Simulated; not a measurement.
`C[O][Ge]([OH])([Cl])[Cl]` + HCl → `[OH][Ge]([Cl])([Cl])[Cl]` + CH₃OH  (ligand exchange at a Ge–O bond)

Program: an electronic-structure code. Geometries: PBE0-D4/def2-TZVP. ΔE: electronic, gas phase. CCSD(T)/CBS adds triple-zeta CCSD(T) − MP2 to the extrapolated MP2 energy (def2 sets, frozen cores). This one scheme is used for every species. DFT in def2-TZVPP. B3LYP here is the variant with VWN-RPA as its local correlation; programs differ in this. For Ge outer-core shells are correlated without core-valence functions, which leaves a few kJ/mol of doubt a bond. Scalar relativity is left out up to krypton. One conformer a species, not always the lowest.

```
             level  ΔE (kJ/mol)  difference from CCSD(T)/CBS
            PBE-D4        -29.0                         -8.6
           PBE0-D4        -29.8                         -9.4
          B3LYP-D4        -24.4                         -4.0
           ωB97X-V        -22.4                         -2.0
               PBE        -31.4                        -11.0
              PBE0        -32.1                        -11.7
             B3LYP        -27.9                         -7.5
     HF/def2-TZVPP        -25.8                         -5.4
    MP2/def2-TZVPP        -19.5                          0.9
SCS-MP2/def2-TZVPP        -18.5                          1.9
   CCSD/def2-TZVPP        -17.8                          2.6
     HF/def2-QZVPP        -25.1                         -4.7
SCS-MP2/def2-QZVPP        -20.3                          0.1
      HF/CBS(def2)        -25.0                         -4.6
     MP2/CBS(def2)        -23.0                         -2.6
    CCSD/CBS(def2)        -21.2                         -0.8
       CCSD(T)/CBS        -20.4                            0
```

Largest T1 diagnostic among the species: 0.011.

In def2-TZVPP, CCSD(T) changes the Hartree–Fock value by +8.8 kJ/mol (the triples alone add +0.8 kJ/mol) and MP2 changes it by +6.2 kJ/mol. The D4 term adds +3.5 kJ/mol with B3LYP and +2.3 kJ/mol with PBE0; it sums over pairs of atoms, weighted by their polarisabilities, and B3LYP, whose exchange is more repulsive, gets the larger term.

CCSD(T)/CBS has its own doubt, a few kJ/mol and more with outer-core shells, so smaller differences from it don't rank the levels.

Wall-clock times of runs on species here (2 to 10 atoms): PBE-D4/def2-TZVPP single point (4 runs), 0.25 to 7 s each on 2 to 4 threads, plus one NVIDIA H100 GPU for one of the runs; wB97X-V/def2-TZVPP single point (4 runs), 0.6 to 8.5 s each on 2 to 4 threads, plus one NVIDIA H100 GPU for one of the runs; MP2/def2-QZVPP single point (2 runs), 9.5 to 17 s each on 2 to 4 threads, plus one NVIDIA H100 GPU for one of the runs; CCSD(T)/def2-QZVPP single point (2 runs), 0.95 to 87 s each on 2 threads. They ran on AMD EPYC 7R13 or Arm Neoverse V1 (where recorded). Some hosts and some GPUs were shared, and the program was a development build.
